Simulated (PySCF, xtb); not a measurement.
C2H3ClF2Si, SMILES Cl[Si@H](/C=C\F)F. One conformer was computed; it need not be the lowest.

Harmonic wavenumbers (cm⁻¹) from GFN2-xTB (xtb) at its own minimum, in rising order: 20, 112, 142, 181, 235, 372, 505, 579, 635, 663, 755, 763, 812, 881, 1017, 1190, 1291, 1681, 2398, 3057, 3082.

**Question.** What does PBE0-D3(BJ)/def2-SVP (PySCF 2.14.0) give at its own minimum? (An estimate is asked for; the answer gives what the named calculation found.)

**Answer.** 18, 130, 158, 225, 285, 427, 545, 627, 768, 780, 830, 842, 923, 982, 1050, 1259, 1380, 1725, 2323, 3203, 3224. Paired by order, the mean absolute difference is 71 cm⁻¹ and the zero-point energies are 29.1 and 31.0 kcal/mol.
